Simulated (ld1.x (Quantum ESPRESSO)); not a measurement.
Logarithmic derivatives: P, ultrasoft

* Element: phosphorus
* Generator: ld1.x (Quantum ESPRESSO) 7.5
* Type: ultrasoft
* Functional: Wu–Cohen
* Relativity: scalar-relativistic
* Frozen core: [Ne]
* Valence charge: 5
* Reference configuration: 3s2 3p3
* Partial waves: 3s (bound): rcut 1.30, rcutus 1.70 bohr; 3s channel at 3.5 Ry: rcut 1.30, rcutus 1.70 bohr; 3p (bound): rcut 1.40, rcutus 1.80 bohr; 3p channel at 4.6 Ry: rcut 1.40, rcutus 1.80 bohr
* Local potential: all-electron potential smoothed inside 1.55 bohr (lloc = -1)
* Core correction: a·sin(br)/r model core, default radius (core density twice the valence density)
* Augmentation charge: PSQ, radius 0.95 bohr

The phase is arctan(r·u′/u) with u = r·R(r), unwrapped; energies in Ry, scanned from -3 to 5 Ry. A pole is an energy at which the radial function vanishes at the test radius. The pseudo phase is shifted by a multiple of π to meet the all-electron one at the reference energy, and phase errors are pseudo minus all-electron; the curves can meet again beyond the range given. Levels narrower than the energy grid can be missing from the lists of poles.

```json
{"channel": "s", "radius (bohr)": "1.96", "reference energy (Ry)": "-1.02", "poles, all-electron": "1.42", "poles, pseudo": "1.42", "unbroken range about the reference energy with phases within 0.05 rad": "the whole range", "phase error 1 Ry above the reference energy (rad)": "-0.000"}
{"channel": "p", "radius (bohr)": "1.96", "reference energy (Ry)": "-0.40", "poles, all-electron": "2.48", "poles, pseudo": "2.48", "unbroken range about the reference energy with phases within 0.05 rad": "the whole range", "phase error 1 Ry above the reference energy (rad)": "-0.000"}
```

Phases in the s channel:

```csv
E (Ry),all-electron,pseudo
-3.00,1.089,1.089
-2.76,1.036,1.036
-2.52,0.966,0.966
-2.28,0.869,0.869
-2.04,0.730,0.729
-1.80,0.522,0.522
-1.56,0.216,0.215
-1.32,-0.183,-0.183
-1.08,-0.575,-0.575
-0.84,-0.873,-0.873
-0.60,-1.073,-1.073
-0.36,-1.209,-1.209
-0.12,-1.304,-1.304
0.12,-1.374,-1.374
0.36,-1.428,-1.428
0.60,-1.471,-1.471
0.84,-1.506,-1.506
1.08,-1.536,-1.536
1.32,-1.561,-1.561
1.56,-1.584,-1.584
1.80,-1.605,-1.605
2.04,-1.624,-1.624
2.28,-1.643,-1.643
2.52,-1.660,-1.660
2.76,-1.677,-1.677
3.00,-1.694,-1.694
3.24,-1.712,-1.712
3.48,-1.730,-1.730
3.72,-1.749,-1.749
3.96,-1.769,-1.769
4.20,-1.791,-1.791
4.44,-1.816,-1.816
4.68,-1.843,-1.844
4.92,-1.875,-1.876
```

The calculation behind this took 0.57 s of wall time on one thread (processor not recorded).
